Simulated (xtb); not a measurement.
sodium chloride (ClNa), singlet, from a rough starting geometry (GFN-xTB shapes and energies of metal compounds can be far from the true ones).

xtb was given this input:
```
$ xtb mol.xyz --gfn 2 --opt vtight --json

# file mol.xyz
2

Na    -0.00545535     0.03189643    -1.19897761
Cl    -0.00960371    -0.03512440     1.23002569
```

### Question
What dipole moment does GFN2-xTB run with xtb 6.7.1 give?

### Answer
7.06 D

### Question
What HOMO-LUMO gap does GFN2-xTB give?

### Answer
2.06 eV
